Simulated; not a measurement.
Cost and result up the ladder for SiF2Me2 (C₂H₆F₂Si) (11 atoms). Charge 0, multiplicity 1. Geometry: PBE0-D4/def2-SVP.

```xyz
11

Si    0.468   -0.450    0.012
F     1.895   -0.363    0.779
F     0.454   -1.899   -0.718
C     0.406    0.868   -1.283
H     0.436    1.870   -0.827
H    -0.517    0.791   -1.878
H     1.263    0.778   -1.967
C    -0.887   -0.405    1.270
H    -1.874   -0.482    0.789
H    -0.859    0.534    1.844
H    -0.785   -1.241    1.978
```

The program on 4 threads of Intel Xeon on a shared host. Times are rough, and most runs start from the orbitals of an earlier one. ωB97X-V/def2-TZVP serves as the yardstick here, not as an exact answer. Differences are given only for rows in sets of like size (and for xTB, whose basis is part of the method), since another set adds its own error. Binding counts from free atoms at the same level (Si triplet, F doublet, C triplet, H doublet; other spins of the atoms weren't run), without zero-point energy or a counterpoise term.

B3LYP takes the VWN-RPA correlation.

```tsv
level	functions	wall time	binding energy per atom (eV)	difference from ωB97X-V/def2-TZVP (eV)
HF/6-31G	61	1.4 s	2.85	–
PBE0-D4/def2-SVP	104	2.8 s	4.14	–
PBE-D4/def2-SVP	104	2.9 s	4.20	–
B3LYP-D4/6-31G	61	3.4 s	3.89	–
PBE-D4/def2-TZVP (with forces)	197	4 s	4.21	0.04
PBE0-D4/def2-TZVP	197	4.4 s	4.15	-0.02
BHLYP-D4/def2-TZVP	197	4.7 s	4.06	-0.12
B3LYP-D4/def2-TZVP	197	5 s	4.16	-0.02
CAM-B3LYP-D4/def2-TZVP	197	5.5 s	4.19	0.01
r2SCAN0-D4/def2-TZVP	197	7 s	4.12	-0.05
r2SCANh-D4/def2-TZVP	197	7 s	4.15	-0.02
PBE-D4/def2-TZVPD	251	7.5 s	4.21	0.03
PBE0-D4/def2-TZVPD	251	9.5 s	4.15	-0.02
ωB97X-V/def2-TZVP	197	11 s	4.17	0.00
```
